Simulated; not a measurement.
Q: No II, 101 electrons, occupied as [Rn] 5f14 7s1. Calculated with a radial shooting solver on a logarithmic mesh with Libxc functionals: scalar-relativistic Kohn-Sham, r2SCAN, spin-polarised, spherical densities, finite nucleus; open shells are filled with parallel spins first (spin-orbit coupling, left out, can overturn this in heavy ions); meta-GGA in the generalised Kohn-Sham scheme; Fermi nuclear charge, rms radius 5.9 fm (estimated from 0.836 A^(1/3) + 0.57 fm). Some entries of the table are withheld. Estimate them.

| orbital | occ. | eigenvalue (hartree) | r(max) (bohr) |
|---|---|---|---|
| 1s up | 1 | -5516.155 | 0.006631 |
| 1s down | 1 | -5516.155 | 0.006631 |
| 2s up | 1 | -1076.381 | 0.04083 |
| 2s down | 1 | -1076.381 | 0.04083 |
| 2p up | 3 | -856.7624 | 0.03612 |
| 2p down | 3 | -856.7623 | 0.03612 |
| 3s down | 1 | -281.1120 | 0.1165 |
| 3s up | 1 | -281.1119 | 0.1165 |
| 3p down | 3 | -221.3794 | 0.1220 |
| 3p up | 3 | -221.3793 | 0.1220 |
| 3d up | 5 | -177.5453 | 0.1005 |
| 3d down | 5 | -177.5453 | 0.1005 |
| 4s up | 1 | -76.13661 | 0.2584 |
| 4s down | 1 | -76.13629 | 0.2584 |
| 4p up | 3 | -56.66749 | 0.2812 |
| 4p down | 3 | -56.66709 | 0.2812 |
| 4d up | 5 | -39.87588 | 0.2838 |
| 4d down | 5 | -39.87546 | 0.2838 |
| 4f up | 7 | -23.14072 | 0.2425 |
| 4f down | 7 | -23.14045 | 0.2425 |
| 5s up | 1 | -17.79682 | 0.5249 |
| 5s down | 1 | -17.79680 | 0.5250 |
| 5p down | 3 | -11.56110 | 0.5891 |
| 5p up | 3 | -11.56099 | 0.5891 |
| 5d up | 5 | -5.74962 | 0.6544 |
| 5d down | 5 | -5.74941 | 0.6544 |
| 6s down | 1 | (1) | 1.101 |
| 6s up | 1 | (2) | 1.100 |
| 6p up | 3 | -1.23223 | (3) |
| 6p down | 3 | -1.22941 | (4) |
| 5f up | 7 | -0.47595 | 0.7832 |
| 5f down | 7 | -0.47402 | 0.7830 |
| 7s up | 1 | -0.37579 | 3.000 |

A: 
(1) 6s down eigenvalue (hartree): -2.64921
(2) 6s up eigenvalue (hartree): -2.64906
(3) 6p up r(max) (bohr): 1.352
(4) 6p down r(max) (bohr): 1.352

The run behind this needed 0.28 s on one thread (processor not recorded).
